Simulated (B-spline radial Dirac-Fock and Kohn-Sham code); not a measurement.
## Photoemission from Rf at 2270 eV, detector at θ = 45°, φ = 0°

System: neutral rutherfordium in the configuration 1s2 2s2 2p6 3s2 3p6 3d10 4s2 4p6 4d10 4f14 5s2 5p6 5d10 5f14 6s2 6p6 6d2 7s2 (predicted ground configuration). Method: Dirac-Hartree-Slater photoionisation with a Latter tail; cross sections with all multipoles, angular parameters from the dipole term and its interference with E2. Computed with a radial atomic solver. Thresholds are orbital energies of the model. For linearly polarised light dσ/dΩ = σ/(4π) [1 + β P₂(cos θ) + (δ + γ cos²θ) sin θ cos φ], with θ from the polarisation vector and φ the angle between the beam and the projection of the electron momentum on the plane normal to the polarisation. The dipole factor is 1 + βP₂ and the non-dipole term is the rest of the bracket. Open shells are filled statistically over j.

```
subshell  threshold (eV)  σ (kb)      β      γ       δ  dipole factor  non-dipole term  dσ/dΩ (kb/sr)
      4s          2237.0    15.3   0.86   0.88   0.026          1.215           +0.331           1.88
   4p1/2          2034.3    11.4  -0.08  -0.12   0.328          0.981           +0.188           1.06
   4p3/2          1554.2    73.7   0.72   0.41   0.082          1.179           +0.202           8.10
   4d3/2          1232.7     108   0.62   0.16   0.046          1.154           +0.090           10.7
   4d5/2          1149.2     161   1.02   0.13   0.026          1.254           +0.063           16.9
   4f5/2           724.3     184   0.95   0.03   0.061          1.239           +0.054           18.9
   4f7/2           700.3     230   0.98   0.05   0.064          1.244           +0.061           23.9
      5s           534.8    6.43   1.26   0.87   0.003          1.314           +0.310          0.831
   5p1/2           447.8    5.59   1.26   0.89  -0.023          1.315           +0.299          0.718
   5p3/2           318.3    22.9   1.23   0.33  -0.004          1.307           +0.115           2.59
   5d3/2           190.0    25.7   1.07   0.03  -0.001          1.266           +0.011           2.61
   5d5/2           170.9    36.8   1.35  -0.01   0.002          1.337           -0.003           3.91
   5f5/2           25.85    21.4   1.12   0.13   0.061          1.281           +0.090           2.34
   5f7/2           22.61    26.3   1.12   0.15   0.062          1.281           +0.097           2.88
      6s           82.15    1.47   1.31   0.80   0.001          1.328           +0.283          0.188
   6p1/2           54.49    1.12   1.38   0.78  -0.031          1.344           +0.256          0.143
   6p3/2           32.79    3.62   1.29   0.29  -0.009          1.323           +0.096          0.409
   6d3/2            4.78   0.314   1.12   0.02  -0.002          1.280           +0.006         0.0322
   6d5/2            3.72   0.372   1.39  -0.02   0.001          1.347           -0.006         0.0397
      7s            7.35   0.139   1.32   0.79   0.001          1.330           +0.278         0.0178
```
